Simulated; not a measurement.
Reactions of CH₅F₂NOSi (`N[SiH2]C(O)(F)F`).

Isolated molecules relaxed with PBE0-D4/def2-TZVP; ΔE leaves out vibrations. CCSD(T)/CBS is the MP2 limit (def2-TZVPP, def2-QZVPP) plus CCSD(T) − MP2 in def2-TZVPP, frozen cores. This one scheme is used for every species, atoms too. DFT in def2-TZVPP. B3LYP here is the variant with VWN-RPA as its local correlation; programs differ in this. Open shells (•) are unrestricted, without spin–orbit coupling. Spin–orbit coupling would lower the free atoms: a little for C, F, O, Si. Each species was taken in one conformer, which may not be the lowest.

```
                                                   reaction  B3LYP-D4 (kJ/mol)  PBE0-D4 (kJ/mol)  CCSD(T)/CBS(def2) (kJ/mol)
`N[SiH2]C(O)(F)F` + `N[SiH3]` → `N[SiH2][SiH2]N` + `OC(F)F`                -12               -24                         -12
       `N[SiH2]C(O)(F)F` → C• + 2 F• + 5 H• + N• + O• + Si•               3972              3965                        3986
      `N[SiH2]C(O)(F)F` + `O=CO` → `N[SiH2]OC=O` + `OC(F)F`               -118              -115                        -123
            `N[SiH2]C(O)(F)F` + H₂ → `OC(F)(F)[SiH3]` + NH₃                 35                31                          35
                        `N[SiH2]C(O)(F)F` → `NC(F)O[SiH2]F`               -206              -197                        -212
                 `N[SiH2]C(O)(F)F` → `NC(O)(F)F` + `[SiH2]`                285               289                         287
          `N[SiH2]C(O)(F)F` + H–F → `OC(F)(F)F` + `N[SiH3]`                 14                 8                          20
```

Largest T1 diagnostic: 0.016, for `O=CO`.

Wall-clock times of runs on species here (2 to 12 atoms): PBE0-D4/def2-TZVPP single point (14 runs), 0.05 to 3.4 s each; CCSD(T)/def2-QZVPP single point (6 runs), 0.15 s to 8 min each; MP2/def2-QZVPP single point (8 runs), 7.5 to 29 s each; PBE0-D4/def2-TZVP vibrational analysis (10 runs), 0.15 s to 1.8 min each. They ran on 2 to 4 threads of various AMD EPYC, Arm Neoverse and Intel Xeon processors (where recorded). Some hosts were shared with other jobs. The program was a development build.
